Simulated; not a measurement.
The gradient vanishes at this geometry of [trisilylamine]+ (point group Cs).

```xyz
13

Si     0.2398     1.5972     0.7425
N     -0.0112    -0.0434     0.0121
Si    -1.6647    -0.4784    -0.5878
Si     1.4157    -1.1502    -0.1374
H     -0.7676     2.4818     0.1233
H     -0.0257     1.3261     2.1781
H      1.6459     1.9576     0.4708
H     -1.6367     0.0766    -1.9658
H     -1.7723    -1.9482    -0.5466
H     -2.6034     0.2469     0.2939
H      1.9896    -0.7209    -1.4389
H      2.2921    -0.8147     1.0044
H      0.8987    -2.5308    -0.1484
```
Charge +1, spin multiplicity 2.

Task: Is this stationary point a minimum or a saddle point for PBE0/def2-TZVP, unrestricted as run? Give the evidence from the Hessian.

Result: First-order saddle, 72i cm⁻¹. Vibrational wavenumbers (cm⁻¹): 72i, 92, 130, 170, 173, 207, 394, 521, 566, 599, 608, 628, 701, 828, 832, 884, 890, 896, 897, 904, 905, 922, 929, 952, 2214, 2218, 2222, 2269, 2271, 2274, 2293, 2300, 2307. The lowest imaginary mode moves mainly H11, H8, H13, H9, H10. Stepping along it and relaxing lowers the energy by 0.46 kcal/mol: the bonds are kept (that point against this one: another conformation, H–Si–N–Si torsions 0/59° against 27/28/31/32°), and the point group is then C3h (minimum). At the final point <S²> = 0.76.
